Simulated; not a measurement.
Reactions of C$_{3}$H$_{9}$Cl$_{2}$NOZr, SMILES `CC[N](C)[Zr]([OH])([Cl])[Cl]`.

Calculated with an electronic-structure code (gas phase, PBE0-D4/def2-TZVP geometries, no zero-point term in ΔE). CCSD(T)/CBS adds triple-zeta CCSD(T) − MP2 to the extrapolated MP2 energy (def2 sets, frozen cores). This one scheme is used for every species. DFT in def2-TZVPP. Elements past krypton have def2 core potentials. For Hf, I, Zr outer-core shells are correlated without core-valence functions, which leaves a few kJ/mol of doubt a bond. One conformer a species, not always the lowest. Close contacts that the SMILES don't draw, and that count in the energies: H···Zr 2.73 Å in `CC[N](C)[Zr]([OH])([Cl])[Cl]`; H···Zr 2.66 Å in `CC[N](C)[Zr]([Cl])([Cl])[N](C)CC`.

```
                                                                                                                   reaction  MP2/CBS(def2) (kJ/mol)  PBE-D4 (kJ/mol)  CCSD(T)/CBS(def2) (kJ/mol)
                                                   `CC[N](C)[Zr]([OH])([Cl])[Cl]` + HI → `[OH][Zr]([Cl])([Cl])[I]` + `CCNC`                     -72              -64                         -67
                                                `CC[N](C)[Zr]([OH])([Cl])[Cl]` + NH₃ → `[NH2][Zr]([OH])([Cl])[Cl]` + `CCNC`                      27               16                          20
                                                 `CC[N](C)[Zr]([OH])([Cl])[Cl]` + H₂O → `[OH][Zr]([OH])([Cl])[Cl]` + `CCNC`                     -36              -46                         -43
`CC[N](C)[Zr]([OH])([Cl])[Cl]` + `CC[N](C)[Hf]([F])([F])[F]` → `CC[N](C)[Zr]([Cl])([Cl])[N](C)CC` + `[OH][Hf]([F])([F])[F]`                     -18              -10                         -13
      `CC[N](C)[Zr]([OH])([Cl])[Cl]` + `[NH2][Hf]([F])([F])[F]` → `[NH2][Zr]([OH])([Cl])[Cl]` + `CC[N](C)[Hf]([F])([F])[F]`                      17               12                          14
                                              `CC[N](C)[Zr]([OH])([Cl])[Cl]` + `BI` → `[OH][Zr]([Cl])([Cl])[I]` + `BN(C)CC`                    -150             -149                        -148
                                         `CC[N](C)[Zr]([OH])([Cl])[Cl]` + `CCNC` → `CC[N](C)[Zr]([Cl])([Cl])[N](C)CC` + H₂O                      42               52                          49
                                                 `CC[N](C)[Zr]([OH])([Cl])[Cl]` + HCl → `[OH][Zr]([Cl])([Cl])[Cl]` + `CCNC`                     -69              -75                         -73
              `CC[N](C)[Zr]([OH])([Cl])[Cl]` + `[OH][Al]([Cl])[Cl]` → `[OH][Zr]([OH])([Cl])[Cl]` + `CC[N](C)[Al]([Cl])[Cl]`                       0               -8                          -5
```

Largest T1 diagnostic: 0.016, for `[OH][Hf]([F])([F])[F]`.

Wall-clock times of runs on species here (2 to 27 atoms): PBE0-D4/def2-TZVPP single point (18 runs), 0.2 to 10 s each on 2 to 11 threads, plus one NVIDIA H100 GPU for 4 of the runs; PBE-D4/def2-TZVPP single point (18 runs), 0.25 to 15 s each on 2 to 11 threads, plus one NVIDIA H100 GPU for 4 of the runs; PBE0-D4/def2-TZVP relaxation (18 runs), 0.65 to 61 s each on 2 to 11 threads, plus one NVIDIA H100 GPU for 5 of the runs; CCSD(T)/def2-TZVPP single point (18 runs), 0.25 s to 14 min each on 2 to 11 threads, plus one NVIDIA H100 GPU for 5 of the runs; PBE0-D4/def2-TZVP vibrational analysis (15 runs), 0.8 s to 17 min each on 2 to 4 threads, plus one NVIDIA H100 GPU for 2 of the runs. They ran on various AMD EPYC, Arm Neoverse and Intel Xeon processors (where recorded). Some hosts and some GPUs were shared, and the program was a development build.
